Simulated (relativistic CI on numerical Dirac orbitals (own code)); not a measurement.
Sensitivity of the levels of Fl XLVIII to α and to the nuclear radius

Method of calculation: Dirac-Coulomb-Breit CI, separate exchange-only KLI orbitals for each configuration, derivatives by finite differences, unscaled Slater integrals, QED left out (own radial code, finite nucleus).

Configuration list (outside the closed core [Kr] 4d10 4f14): 5s²5p⁵, 5s²5p⁴5d, 5s5p⁶, 5s²5p⁴5f, 5s5p⁵5d, 5s5p⁵5f. Double excitations out of closed p, d and f shells are left out; levels of such configurations are missing from the list, as are those of other unlisted configurations, and high levels can miss mixing partners.

With x = (α/α₀)² − 1 an excitation energy changes as ω = ω₀ + qx; K = 2q/ω₀ is the relative enhancement. Terms are leading LS components, so labels can repeat. The field-shift factor is F = δν/δ⟨r²⟩ for the transition from the lowest level.

Lowest level 5s²5p⁵ ²P°3/2.

| Level | ω₀ (cm⁻¹) | q (cm⁻¹) | F (GHz/fm²) |
| --- | --- | --- | --- |
| 5s²5p⁴5d ⁴D3/2 | 1379431 | 99000 | 370 |
| 5s²5p⁴5d ⁴D5/2 | 1405354 | 107500 | 370 |
| 5s²5p⁴5d ⁴P1/2 | 1409431 | 107800 | 324 |
| 5s²5p⁴5d ²F7/2 | 1416439 | 100200 | 362 |
| 5s²5p⁴5d ²D3/2 | 1483085 | 105600 | 375 |
| 5s²5p⁴5d ²F7/2 | 1770601 | 497300 | 530 |
| 5s²5p⁴5d ⁴F9/2 | 1776496 | 496600 | 526 |
| 5s²5p⁴5d ²P1/2 | 1818392 | 513800 | 358 |
| 5s²5p⁴5d ²D5/2 | 1878201 | 498000 | 553 |
| 5s²5p⁴5d ²P3/2 | 1930706 | 506300 | 525 |
| 5s²5p⁴5d ²D5/2 | 1960496 | 510100 | 495 |
| 5s²5p⁵ ²P°1/2 | 2397834 | 4.342e+06 | -10000 |
| 5s5p⁶ ²S1/2 | 3420761 | 4.529e+06 | -38500 |
| 5s²5p⁴5f ²F°5/2 | 3571488 | 526500 | 578 |
| 5s²5p⁴5f ²D°3/2 | 3583487 | 525900 | 595 |
| 5s²5p⁴5f ⁴F°7/2 | 3596698 | 521100 | 727 |
| 5s²5p⁴5f ⁴D°1/2 | 3605195 | 523900 | 642 |
| 5s²5p⁴5f ²G°9/2 | 3610273 | 494400 | 903 |
| 5s²5p⁴5f ²F°5/2 | 3675318 | 519800 | 781 |
| 5s²5p⁴5f ²G°9/2 | 3691725 | 599300 | 866 |
| 5s²5p⁴5f ⁴G°11/2 | 3700472 | 586700 | 975 |
| 5s²5p⁴5f ²D°3/2 | 3730460 | 606300 | 794 |
| 5s²5p⁴5d ⁴D1/2 | 3746061 | 4.464e+06 | -9850 |

At this charge energies of transitions that change n are usually good to better than 1 %, and those within a shell (Δn = 0) to a few per cent.

**Question.** Which transition from the lowest level has the largest |K|?

**Answer.** 5s²5p⁵ ²P°1/2 at 2397834 cm⁻¹, K = 3.62.
